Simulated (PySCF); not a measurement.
Species: C7H6N2.
Numbering: `[cH:1]1[cH:2][cH:3][n:4]2[cH:5][n:6][cH:7][c:8]2[cH:9]1` (hydrogens: H10 on C1; H11 on C2; H12 on C3; H13 on C5; H14 on C7; H15 on C9)

Structure used (PBE0-D3(BJ)/def2-SVP), in Å, numbered top down from 1:
```xyz
15
C7H6N2 angstrom
C      2.088    0.537    0.049
C      1.923   -0.881   -0.038
C      0.679   -1.430   -0.060
N     -0.422   -0.611    0.004
C     -1.758   -0.895    0.000
N     -2.483    0.200    0.078
C     -1.622    1.242    0.133
C     -0.308    0.785    0.090
C      0.991    1.351    0.112
H      3.093    0.961    0.066
H      2.792   -1.538   -0.088
H      0.483   -2.501   -0.125
H     -2.131   -1.917   -0.060
H     -1.959    2.276    0.202
H      1.088    2.436    0.179
```

Computed at PBE0/pcSseg-1 (PySCF, non-relativistic), with Q(14N) = 0.02044 b: N4, 14N (I = 1): χzz = -1.778 MHz, η = 0.274; N6, 14N (I = 1): χzz = -4.970 MHz, η = 0.232.

(1) Find the zero-field quadrupole resonance frequencies of 14N at N4.

(2) Find the zero-field quadrupole resonance frequencies of 14N at N6.

Results:

(1) From ν± = (3/4)|χ|(1 ± η/3) and ν0 = |χ|η/2: ν+ 1.456 MHz, ν− 1.212 MHz, ν0 0.244 MHz (pyrrole-type nitrogen).

(2) From ν± = (3/4)|χ|(1 ± η/3) and ν0 = |χ|η/2: ν+ 4.015 MHz, ν− 3.439 MHz, ν0 0.576 MHz (pyridine-type nitrogen).

In a crystal, neighbours and librations shift these lines. Isolated species at its PBE0-D3(BJ)/def2-SVP geometry, gas phase. With so small a basis the couplings can be 20 % off.

Timing: the PBE0/pcSseg-1 NMR shielding run behind this (15 atoms in its input) took 22 s (wall time) on one thread (processor not recorded).
